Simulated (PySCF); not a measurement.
C(SiH3)4, CH₁₂Si₄.
Geometry (PBE0-D3(BJ)/def2-SVP, Å), atoms numbered from 1 in this order:
```xyz
17
CH12Si4 angstrom
C     -0.0020   -0.0027    0.0021
Si     0.3467    1.1751    1.4405
Si     1.5892   -0.9116   -0.4661
Si    -1.3214   -1.2549    0.5226
Si    -0.6220    0.9886   -1.4840
H      0.8135    0.4070    2.6359
H      1.4061    2.1587    1.0572
H     -0.8946    1.9243    1.8070
H      1.3376   -1.8410   -1.6097
H      2.6423    0.0710   -0.8686
H      2.0900   -1.7065    0.6975
H     -0.8466   -2.0441    1.7009
H     -2.5838   -0.5450    0.8961
H     -1.6109   -2.1981   -0.6012
H     -1.8912    1.6997   -1.1370
H     -0.8822    0.0781   -2.6411
H      0.4007    2.0009   -1.8918
```

Theory: TDDFT PBE0/def2-SVPD, vertical, gas phase, core orbitals frozen in the response (PySCF).

| state | E (eV) | λ (nm) | ν̃ (cm⁻¹) | f | \|μ\| (D) | main configurations (H = HOMO, L = LUMO) |
| --- | --- | --- | --- | --- | --- | --- |
| S1 | 7.36 | 168.5 | 59350 | 0.018 | 0.81 | H-2/H-1/H→L (≥96%) |
| S2 | 7.36 | 168.4 | 59370 | 0.018 | 0.81 | H-2/H-1/H→L (≥96%) |
| S3 | 7.37 | 168.3 | 59400 | 0.018 | 0.81 | H-2/H-1/H→L (97%) |
| S4 | 7.60 | 163.1 | 61320 | 0.0000 | 0.02 | H-2/H-1/H→L+1/L+2 (≥90%) |
| S5 | 7.61 | 163.0 | 61350 | 0.0000 | 0.03 | H-2/H-1/H→L+1/L+2 (≥92%) |
| S6 | 7.61 | 163.0 | 61360 | 0.0001 | 0.05 | H-2/H-1/H→L+1/L+2 (≥75%) |
| S7 | 7.63 | 162.6 | 61510 | 0.0044 | 0.39 | H-2/H-1/H→L+1/L+2 (≥93%) |
| S8 | 7.63 | 162.5 | 61550 | 0.0041 | 0.38 | H-2/H-1/H→L+1/L+2 (≥93%) |
| S9 | 7.63 | 162.4 | 61560 | 0.0043 | 0.39 | H-2/H-1/H→L+1/L+2 (≥89%) |

Triplets, Tamm–Dancoff:

| state | E (eV) | λ (nm) | main configurations (H = HOMO, L = LUMO) |
| --- | --- | --- | --- |
| T1 | 6.98 | 177.6 | H-2/H-1/H→L (≥92%) |
| T2 | 6.98 | 177.6 | H-2/H-1/H→L (≥92%) |
| T3 | 6.99 | 177.5 | H-2/H-1/H→L (≥94%) |

The lowest singlet level (S1/S2/S3) comes at 168 nm (710 kJ/mol) in the vacuum ultraviolet; it is of moderate strength. The lowest level is also the most intense of those listed (f = 0.055 summed). S1/S2/S3, S4/S5/S6 and S7/S8/S9 lie within about 0.01 eV of each other in each set. Löwdin shares by element: HOMO (one of a set within 0.03 eV) silicon 32% or more, carbon 30% (atoms not listed hold the other 38%); LUMO silicon 49% (atoms not listed hold the other 51%). The listed states span 0.27 eV, and the widest gap between neighbours is 0.24 eV (S3 to S4). Orbital energies (eV): HOMO-3 -9.47, HOMO-2 -8.81, HOMO-1 -8.81, HOMO -8.80, LUMO -0.27, LUMO+1 0.07, LUMO+2 0.07. Weighted by f, the mean energy of these states is 7.41 eV. Orbitals of the list HOMO-3 to LUMO+2 that lie within 0.01 eV of each other are written together with a slash and their weights summed (≥ marks a lower bound); for degenerate orbitals outside that list single weights are arbitrary. Singlets were solved by full linear response, triplets in the Tamm–Dancoff approximation. The highest level found (8.00 eV, f 0.0000 so far) is left out, since the window may have cut off a degenerate partner.

Time: 87 s wall (grids of density and orbitals included); peak memory 0.96 GiB. Hardware: one thread of an AMD EPYC, no GPU, shared host.
